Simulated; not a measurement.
```yaml
crystal:
  periodic: [false, false, false]
  atoms:
    - {symbol: F, position_ang: [0.460053, -1.736210, -1.209649]}
    - {symbol: Si, position_ang: [-0.114886, -0.878254, -0.001023]}
    - {symbol: C, position_ang: [-0.006425, 0.938066, -0.102173]}
    - {symbol: Se, position_ang: [1.245658, 0.206330, 1.343638]}
    - {symbol: H, position_ang: [-1.304356, -1.576082, 0.513866]}
    - {symbol: H, position_ang: [0.555828, 1.399322, -0.907864]}
    - {symbol: H, position_ang: [-0.774673, 1.578928, 0.317605]}
basis:
  gaussian: {orbitals: 6-31G}
magnetization: {spin_polarized: true, initial_magnetization: 1}
hamiltonian: {xc: {name: LC-wPBE}}
output: {forces: true}
```

```sh
$ dft run in.yaml --threads 2 --pin off --events-out ev --progress --plain --max-ram 4352MiB
```

Shortened log:

```
Error: a molecule whose nuclei and cores have a total charge of 66 cannot have a net charge of 0 together with 1 unpaired electrons
```

In this input the number of unpaired electrons doesn't fit the electron count. The input was rejected before any iteration.
